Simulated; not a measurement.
Someone proposes this structure and relaxes it. C2H8Ga2 (intended: SMILES [CH3][GaH][CH2][GaH2]), flat 2D drawing with 0.05 A of noise.

```xyz
12

C      2.4118    -0.4298     0.0061
Ga     0.9833     0.9586     0.0280
C     -0.9486     0.3197    -0.0283
Ga    -2.8214    -0.3966     0.0778
H      1.6783    -1.2058    -0.0316
H      3.1389     0.3543     0.0016
H      3.3084    -1.1006    -0.0522
H      1.3258     2.4535     0.0076
H     -1.2667     1.2497    -0.0461
H     -0.4515    -0.8319     0.0683
H     -3.2167    -2.0634    -0.0457
H     -4.1416     0.6925     0.0145
```
Charge 0, spin multiplicity 1.

Level of theory: B3LYP (VWN5)-D3(BJ)/def2-TZVP, restricted.

After 59 energy evaluations the energy has fallen by 159.8 kcal/mol and the intended bonds are there. The end point (C1): minimum.

Final geometry:
```xyz
12

C      2.1533    -0.4760    -0.3287
Ga     0.7353     0.8463     0.0844
C     -0.9662     0.2568     0.9085
Ga    -2.3390    -0.2915    -0.3894
H      1.8022    -1.5011    -0.2088
H      2.5196    -0.3429    -1.3491
H      3.0055    -0.3241     0.3394
H      0.9345     2.3760    -0.2501
H     -1.3609     1.0815     1.5048
H     -0.7369    -0.6050     1.5400
H     -2.3664    -1.7753    -0.9176
H     -3.3810     0.7555    -0.9333
```

Bonds are judged by distance (1.2 times the sum of covalent radii, 1.32 for bridging hydrogen, 1.5 where pieces are held stiffly; atoms across a flat four-ring of two O, N, S or halogen bridges, and doubly bridged s-block atoms, are not joined).
